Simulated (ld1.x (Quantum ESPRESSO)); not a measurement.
**astatine: TM pseudisation with LDA (PZ), scalar-relativistic reference atom.**

ld1.x (Quantum ESPRESSO) 7.5 input, shortened:

```
&input
   title='At', zed=85., rel=1, dft='PZ', iswitch=3,
   config='[Xe] 4f14 5d10 6s2 6p4.75'
 /
 &inputp
   pseudotype=2, tm=.true., lloc=1,
   nlcc=.true., rcore=0.75
 /
2
6S  1  0   2.00   0.00  1.45  1.45  0.0
6P  2  1   4.75   0.00  2.05  2.05  0.0
 &test
   configts(1)='6s2 6p4.75'
 /
```

All-electron outer shells of the reference configuration (LDA (PZ), scalar-relativistic, ld1.x):

```json
{"shell": "5d", "level (eV)": "-41.86", "outermost node (bohr)": "0.49", "outermost maximum (bohr)": "0.97"}
{"shell": "6s", "level (eV)": "-21.69", "outermost node (bohr)": "0.93", "outermost maximum (bohr)": "1.70"}
{"shell": "6p", "level (eV)": "-8.72", "outermost node (bohr)": "1.07", "outermost maximum (bohr)": "2.16"}
```

Q: Does the generator finish with these settings?

A: Yes, a potential is produced and its reference levels are reproduced.

Q: Estimate the cutoffs (Ry, on a coarse ladder) from which the occupation-weighted sum of valence levels, in a spherical-Bessel basis at the reference potential, stays within 10 and 1 mRy of its value at 400 Ry.

A: 60 Ry and 120 Ry.

Q: What does a ghost test show?

A: No extra level below or beside the all-electron valence levels (s, p, d, f tested).

Q: Which valence shell sets the plane-wave cutoff?

A: 6s: its level needs 110 Ry to come within 1 mRy, against 25 Ry for 6p.

Q: Tests: 6s2 6p5; 6s2 6p4; 6s2 6p3; 6s1 6p5; 6s1 6p6; 6s2 6p5.3; 6s2 6p4.5. Which has the largest error in its energy relative to the reference configuration, and how large is it?

A: 6s1 6p5, with -43 meV (all-electron minus pseudo) on +22.39 eV.

Cost: the calculation behind this took 2.3 s of wall time on one thread (processor not recorded).
